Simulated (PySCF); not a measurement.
C4H7In, SMILES [InH]([CH]=C)[CH]=C.

Geometry: B3LYP-D3(BJ)/def2-SVP. The structure was generated by enumeration; whether it is a known compound was not checked. The def2 effective core potentials stand for the cores of In; spin–orbit coupling is left out. One conformer was computed; it need not be the lowest.

Two levels are set side by side: TDA-PBE/def2-SVPD (PySCF) and TDA-B3LYP/def2-SVPD (PySCF). Vertical, same geometry. The lowest singlet is HOMO→LUMO 99 % with PBE and HOMO→LUMO 99 % with the other functional; states are paired by order. Differences are taken from unrounded values.

| quantity | TDA-B3LYP | TDA-PBE | TDA-PBE minus TDA-B3LYP |
|---|---|---|---|
| lowest singlet excitation (eV) | 4.22 | 3.84 | -0.38 |
| lowest triplet excitation (TDA) (eV) | 3.91 | 3.56 | -0.35 |
| first bright state (f over 0.05) (eV) | 5.15 | 4.72 | -0.43 |
| its oscillator strength | 0.20 | 0.15 | -0.05 |

A lower first singlet is the usual sign of a functional without exact exchange. Differences between two approximate levels are no errors against the true value.

Rough cost on one machine, each run with all the roots and properties that it gave: TDA-B3LYP against TDA-PBE about 2 times.
